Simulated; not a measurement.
O3+, configuration 1s1 2s2 2p1 3d1 (not the ground configuration). Calculated with a radial shooting solver on a logarithmic mesh with Libxc functionals: scalar-relativistic Kohn-Sham, LDA (Slater exchange, Perdew-Wang correlation), spin-polarised, spherical densities, point nucleus; open shells are filled with parallel spins first.

Normalised radial functions P(r) = r R(r), r in bohr:

r,2p up
0.007019,0.0013
0.008781,0.0021
0.01107,0.0033
0.01385,0.0050
0.01733,0.0078
0.02186,0.0121
0.02735,0.0185
0.03421,0.0281
0.04315,0.0432
0.05398,0.0647
0.06753,0.0959
0.08517,0.1423
0.1066,0.2049
0.1333,0.2892
0.1681,0.4026
0.2103,0.5375
0.2631,0.6917
0.3318,0.8570
0.4151,0.9980
0.5194,1.0887
0.655,1.0953
0.8195,0.9980
1.025,0.8082
1.283,0.5676
1.617,0.3280
2.024,0.1558
2.532,0.0569
3.193,0.0142
3.994,0.0024
4.997,0.0002
6.302,0.0000
7.884,0.0000

2p up: eigenvalue -89.015 eV, 0 radial nodes, <r> = 0.775 bohr, 90 % of the charge inside 1.27 bohr.

Run time: the calculation behind this took 0.12 s on one thread (processor not recorded).
